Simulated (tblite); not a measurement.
C7H4F3 (doublet state).
Cartesian coordinates in Å at the GFN2-xTB level; atoms count from 1:
```xyz
14
C7H4F3 angstrom
F      2.744   -1.322    0.098
C      2.224   -0.100   -0.089
F      2.713    0.344   -1.262
F      2.756    0.689    0.858
C      0.722   -0.107   -0.070
C      0.015   -1.047   -0.767
C     -1.343   -1.115   -0.815
C     -2.056   -0.152   -0.101
C     -1.380    0.821    0.616
C      0.002    0.859    0.639
H     -1.857   -1.876   -1.380
H     -3.136   -0.173   -0.114
H     -1.937    1.564    1.167
H      0.533    1.615    1.197
```

Computed geometry: GFN2-xTB, gas phase. This method treats the open shell by occupation alone, without spin polarisation.

Masses are those of the commonest isotopes; rigid-rotor values at the optimised geometry. 

Q: What are A, B and C (cm⁻¹)?

A: Ia = 170.15, Ib = 536.81, Ic = 619.10 u·Å²; 505379 MHz·u·Å²/I gives 2970, 941.5 and 816.3 MHz, that is A = 0.09907, B = 0.03140, C = 0.02723 cm⁻¹.

Q: What kind of rotor is it?

A: An asymmetric top. Ray's parameter κ = (2B − A − C)/(A − C) = -0.884; −1 is the prolate and +1 the oblate limit.

Q: Is it planar, by Δ = Ic − Ia − Ib?

A: Not planar: Δ = Ic − Ia − Ib = -87.86 u·Å². For a rigid frame Δ = −2 Σ m c², so Σ m c² = 43.93 u·Å² lies off the ab plane: 0.00 from hydrogen and 43.93 from heavier atoms. The atom farthest from that plane is 1.20 Å away.

Q: Estimate the classical rotational partition function at 10 K, 50 K and 200 K.

A: Point group C1, symmetry number σ = 1; q = (√π/σ)·√((kT/h)³/(ABC)), k/h = 20836.6 MHz/K: 3530 at 10 K, 39500 at 50 K, 316000 at 200 K.

For this open shell read J as N, the rotation without spin; fine and hyperfine splittings come on top. Its lowest GFN2-xTB frequency is 7 cm⁻¹, too small to tell a flat minimum from a shallow saddle. Zero-point vibration and centrifugal distortion are left out.

On one thread, Arm Neoverse V2 (aarch64), no GPU, shared host with 96 logical CPUs at a one-minute load of 11, this took under 0.1 s wall. This is the geometry optimisation.
